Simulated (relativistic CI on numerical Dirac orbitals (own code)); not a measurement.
**Sensitivity of the levels of Cm15+ to α and to the nuclear radius**

These numbers are calculated, not measured: Dirac-Coulomb-Breit CI, separate exchange-only KLI orbitals for each configuration, derivatives by finite differences, unscaled Slater integrals, QED left out (own radial code, finite nucleus).

Configuration list (outside the closed core [Xe] 4f14 5d10): 5f 6s2, 6s2 6p, 5f 6s 6p, 5f3, 5f2 6s, 6s 6p2, 5f 6s 6d, 5f 6p2, 6p3. Double excitations out of closed p, d and f shells are left out; levels of such configurations are missing from the list, as are those of other unlisted configurations, and high levels can miss mixing partners.

With x = (α/α₀)² − 1 an excitation energy changes as ω = ω₀ + qx; K = 2q/ω₀ is the relative enhancement. Terms are leading LS components, so labels can repeat. The field-shift factor is F = δν/δ⟨r²⟩ for the transition from the lowest level.

Lowest level 6s2 6p 2P°_1/2.

| Level | ω₀ (cm⁻¹) | q (cm⁻¹) | K | F (GHz/fm²) |
| --- | --- | --- | --- | --- |
| 5f 6s2 2F°_5/2 | 40150 | 363400 | 18.1 | -254 |
| 5f 6s2 2F°_7/2 | 55620 | 375400 | 13.5 | -248 |
| 6s2 6p 2P°_3/2 | 180838 | 267300 | 2.96 | -189 |
| 6s 6p2 4P_1/2 | 216675 | 82680 | 0.763 | -1250 |
| 5f 6s 6p 4G_5/2 | 226927 | 414600 | 3.65 | -1450 |
| 5f 6s 6p 4G_7/2 | 242296 | 429600 | 3.55 | -1450 |
| 5f 6s 6p 4F_3/2 | 248181 | 445700 | 3.59 | -1470 |
| 5f 6s 6p 2F_7/2 | 250338 | 428500 | 3.42 | -1460 |
| 5f 6s 6p 4D_5/2 | 251199 | 435600 | 3.47 | -1460 |
| 5f 6s 6p 4G_9/2 | 262226 | 467000 | 3.56 | -1470 |
| 5f 6s 6p 2G_7/2 | 271325 | 540200 | 3.98 | -1520 |
| 5f 6s 6p 2F_5/2 | 271529 | 450000 | 3.31 | -1480 |
| 5f2 6s 4H_7/2 | 276448 | 687800 | 4.98 | -1610 |

At this charge transitions that keep the count of f electrons are usually good to a few per cent. Levels and lines within the n = 5 or 6 shells can be off by up to 10 % or somewhat more, and those that change n by about 2 %, since core polarisation is missing. Levels that differ in their count of f electrons can be misplaced by several ten thousand cm⁻¹, since the correlation energy of f electrons is missing or only estimated; rates across such gaps can be off by orders of magnitude. The computed lowest level isn't the tabulated ground level, which NIST ASD gives as 5f 2F°5/2; for such ions that label comes from theory and may be the wrong one.
